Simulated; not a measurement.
Reactions of C₂H₇ClGeO₂ (`C[O][Ge]([CH3])([OH])[Cl]`).

Program: an electronic-structure code. Geometries: PBE0-D4/def2-TZVP. ΔE: electronic, gas phase. CCSD(T)/CBS is the MP2 limit (def2-TZVPP, def2-QZVPP) plus CCSD(T) − MP2 in def2-TZVPP, frozen cores. This one scheme is used for every species. DFT in def2-TZVPP. For Ge, Se outer-core shells are correlated without core-valence functions, which leaves a few kJ/mol of doubt a bond. Scalar relativity is left out up to krypton. One conformer a species, not always the lowest.

```tsv
reaction	CCSD(T)/CBS(def2) (eV)
`C[O][Ge]([CH3])([OH])[Cl]` + `C[Se]C(C)=O` → `C[O][Ge]([CH3])([Cl])[Se]C` + acetic acid	-0.53
`C[O][Ge]([CH3])([OH])[Cl]` + `[CH3][AlH][C]#N` → `[CH3][Al]([CH3])[C]#N` + `[CH3][Ge]([OH])([OH])[Cl]`	-1.07
`C[O][Ge]([CH3])([OH])[Cl]` + `C#[C][GeH3]` → `CC#[C][GeH3]` + `[CH3][Ge]([OH])([OH])[Cl]`	-0.80
`C[O][Ge]([CH3])([OH])[Cl]` + `N[SiH]1[SiH2]S1` → `C[Si@@H]1S[Si@@H]1N` + `C[O][GeH]([OH])[Cl]`	0.10
`C[O][Ge]([CH3])([OH])[Cl]` + `C[O][Ge][OH]` → `C[O][Ge][O]C` + `C[O][GeH]([OH])[Cl]`	?
`C[O][Ge]([CH3])([OH])[Cl]` + H₂ → `[CH3][GeH]([OH])[Cl]` + CH₃OH	?
`C[O][Ge]([CH3])([OH])[Cl]` + `COC(N)N` → `C[O][Ge]([CH3])([NH2])[Cl]` + `COC(N)O`	0.26
`C[O][Ge]([CH3])([OH])[Cl]` → `[CH3][GeH]([OH])[Cl]` + `C=O`	1.68
```

(1) Fill in the missing values. (Best estimate.)

Largest T1 diagnostic: 0.015, for `C=O`.

Results:

(1) Computed: `C[O][Ge]([CH3])([OH])[Cl]` + `C[O][Ge][OH]` → `C[O][Ge][O]C` + `C[O][GeH]([OH])[Cl]`: +1.17 eV; `C[O][Ge]([CH3])([OH])[Cl]` + H₂ → `[CH3][GeH]([OH])[Cl]` + CH₃OH: +0.39 eV.

Wall times of runs on species here (2 to 16 atoms): PBE0-D4/def2-TZVPP single point (21 runs), 0.05 to 13 s each on 2 to 4 threads, plus one NVIDIA H100 GPU for 3 of the runs; PBE0-D4/def2-TZVP vibrational analysis (13 runs), 0.15 s to 20 min each on 2 to 4 threads, plus one NVIDIA H100 GPU for one of the runs. They ran on various AMD EPYC, Arm Neoverse and Intel Xeon processors (where recorded). Some hosts and some GPUs were shared, and the program was a development build.
